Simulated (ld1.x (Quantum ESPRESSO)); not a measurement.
# PBE RRKJ dataset for Pu (Z = 94), scalar-relativistic all-electron reference.

Pu, norm-conserving RRKJ (Kleinman–Bylander form), made with ld1.x (Quantum ESPRESSO) 7.5 (PBE, scalar-relativistic). Core [Xe] 4f14 5d10, reference 5f6 6s2 6p6 6d0 7s1.75 7p0 (charge +0.25). Waves: 6p (bound): rc 2.00 bohr; 6d (bound, empty): rc 4.20 bohr; 5f (bound): rc 1.55 bohr; 6s (bound): rc 2.25 bohr. Local part: the s channel. Core correction: none. rho0 = 0.02.

Occupied shells without a wave of their own: 7s. They enter only through the test configuration that unscreens the potential.

Is a potential produced?

No. ld1.x (Quantum ESPRESSO) 7.5 stopped with "compute_phi: phi has nodes before r_c": the RRKJ expansion in Bessel functions gave a pseudo-wave with a node inside its radius. Before that it printed "This function has    1 nodes for 0 < r <    1.977".

Time and hardware: the calculation behind this lasted 0.22 s of wall time on one thread (processor not recorded).
